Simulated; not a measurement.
Redistribution: CHBr2F + CH2ClI → CHBr2I + CH2ClF

Species: CHBr2F (dibromofluoromethane) `FC(Br)Br`, singlet; CH2ClI (chloroiodomethane) `ClCI`, singlet; CHBr2I (dibromoiodomethane) `BrC(Br)I`, singlet; CH2ClF `FCCl`, singlet. The partners trade F for I; both sit on C, so the bond types are kept.

Shapes, held fixed at every level: PBE0-D4/def2-TZVP. Programs: an electronic-structure code. The zero-point and thermal change to 298 K, harmonic and unscaled (PBE0-D4/def2-TZVP), is +0.9 kJ/mol.

Question: Estimate ΔH(298 K) of this reaction.

Answer: The highest level, CCSD(T)/def2-TZVPP, gives ΔH(298 K) = +6.8 kJ/mol; the levels span +1.0 to +15.6. The column of differences is taken from that level and isn't an error. No measured value is set beside it here. For atoms past krypton def2 sets carry core potentials with scalar relativity. Relativity is left out for Br unless named. Correlated rows may include outer-core shells of Br, I, which these sets cover unevenly. Core time is wall time times threads, on shared x86 and Arm servers, and rough.

```tsv
level	kind	ΔH(298 K) (kJ/mol)	less CCSD(T)/def2-TZVPP	core time (sum over the molecules)
HF/def2-TZVPP	Hartree–Fock	+12.0	+5.2	–
SPW92/def2-TZVPP	LDA	+15.6	+8.8	11 s
PBE-D4/def2-TZVPP	GGA	+12.5	+5.7	21 s
r2SCAN-D4/def2-TZVPP	meta-GGA	+15.1	+8.3	43 s
B3LYP-D4/def2-TZVPP	global hybrid	+10.1	+3.3	36 s
BHLYP-D4/def2-TZVPP	global hybrid	+7.2	+0.4	28 s
MP2/def2-TZVPP	perturbation theory	+1.0	-5.8	–
CCSD(T)/def2-TZVPP	coupled cluster or CI	+6.8	0.0	7.1 min
```

Timing: 28 timed runs behind this (inputs of 5 atoms) took 0.35 to 59 s of wall time each (median 2.2 s), on 4 threads of Arm Neoverse V1 or Arm Neoverse V2. Of these: PBE-D4/def2-TZVPP single point (4 runs), 0.7 to 1.9 s each; PBE0-D4/def2-TZVP vibrational analysis (4 runs), 9.5 to 59 s each. The times give a sense of scale, and aren't a controlled comparison. The hosts were shared with other jobs. The program was a development build.
